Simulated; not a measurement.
Ho LIV, configuration [Ne] 3s2 3p1.5 4p0.5 (fractional occupations, a model configuration).

All-electron calculation, Dirac Kohn-Sham, PBE, spin-unpolarised, spherical densities, point nucleus; open shells fill j = l - 1/2 first. Program: a radial shooting solver on a logarithmic mesh with Libxc functionals.

Energy parts (eV):
total: -262444.75
kinetic: 295603.30
electron-nucleus: -580841.21
Hartree: 26520.30
exchange-correlation: -3727.14

Orbitals (lengths in bohr, moments of r in powers of bohr; r(90%) holds 90 % of the orbital's charge):
\begin{tabular}{lrrrrr}
orbital & occ. & eigenvalue (eV) & r(90%) & <r^4> & <1/r> \\ \hline
1s1/2 & 2 & -59424.77 & 0.0376 & 9.226e-07 & 76.10 \\
2s1/2 & 2 & -13064.46 & 0.134 & 0.0001343 & 18.52 \\
2p1/2 & 2 & -12669.12 & 0.118 & 0.00008163 & 18.44 \\
2p3/2 & 4 & -11787.55 & 0.127 & 0.0001089 & 16.10 \\
3s1/2 & 2 & -5255.295 & 0.304 & 0.003638 & 7.490 \\
3p1/2 & 1.5 & -5112.510 & 0.293 & 0.003073 & 7.418 \\
3p3/2 & 0 & -4880.861 & 0.306 & 0.003700 & 6.788 \\
3d3/2 & 0 & -4689.202 & 0.271 & 0.002194 & 6.655 \\
3d5/2 & 0 & -4633.317 & 0.275 & 0.002324 & 6.499 \\
4s1/2 & 0 & -2801.445 & 0.548 & 0.03996 & 3.972 \\
4p1/2 & 0.5 & -2740.467 & 0.541 & 0.03737 & 3.938 \\
4p3/2 & 0 & -2649.036 & 0.559 & 0.04283 & 3.688 \\
\end{tabular}

The highest occupied level is 4p1/2 at -2740.5 eV. The configuration is held as typed, so some empty levels lie below it. Summed over all electrons, <r^2> = 0.3105 bohr^2, which gives a Langevin (diamagnetic) susceptibility term of -0.246 x 10^-6 cm^3/mol. The density falls to 0.001 e/bohr^3 at r = 0.83 bohr.

Timing: the calculation behind this took 0.1 s on one thread (processor not recorded).
